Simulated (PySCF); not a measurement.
**Two-component Hartree-Fock for Np(89+) (neptunium, charge +89)**

Start: [He] 2s2. Calculated with PySCF 2.14 in an even-tempered Gaussian basis (16 s from 92 bohr⁻², ratio 2.4; 13 p from 120 bohr⁻², ratio 2.4; 5 d from 370 bohr⁻², ratio 2.6; 4 f from 560 bohr⁻², ratio 2.6): generalised Hartree-Fock with the X2C-1e Hamiltonian and a Gaussian nucleus; one run each with spin-orbit coupling (SO) switched off, then screened by Boettger's factors.

```
spinor shell  electrons  ε, spin-free (eV)  ε, screened SO (eV)  weight of nominal j (screened SO)  rms radius, screened SO (bohr)
       1s1/2          2          -132044.4            -132044.4                              1.000                          0.0149
       2s1/2          2           -33315.8             -33315.8                              1.000                          0.0586
```

```tsv
quantity	spin-free	screened SO
E (hartree)	-12344.41177	-12344.41177
M_J	0	0
⟨J²⟩	0.000	0.000
⟨L²⟩	0.000	0.000
⟨S²⟩	0.000	0.000
```

Breit and QED terms are absent; they matter most for the inner s and p1/2 levels.

Densities and radii are taken from the X2C orbitals without a picture-change correction, which distorts them close to the nucleus.

Without spin-orbit coupling the j labels of p, d and f shells carry no meaning; the spin-free column gives the mean over the occupied spinors of each nl shell.
